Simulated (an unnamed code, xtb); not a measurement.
Molecule: sum formula SnOH, charge 0, multiplicity 2. SMILES: [Sn][OH]

Atoms: Sn1, O2, H3. Bonds: Sn1-O2, O2-H3.

Optimised bond lengths (Å) and angles (degrees) at several levels: GFN1-xTB with xtb; HF/def2-TZVP with the unnamed code; SVWN5/def2-TZVP with the unnamed code; B3LYP-D3(BJ)/def2-TZVP with the unnamed code; PBE0/def2-TZVP with the unnamed code.

```
coordinate  GFN1-xTB  HF/def2-TZVP  SVWN5/def2-TZVP  B3LYP-D3(BJ)/def2-TZVP  PBE0/def2-TZVP
----------  --------  ------------  ---------------  ----------------------  --------------
Sn1-O2         1.968         1.961            1.977                   2.001           1.983
O2-H3          0.946         0.941            0.974                   0.964           0.961
Sn1-O2-H3      180.0         120.2            114.2                   115.7           115.1
```
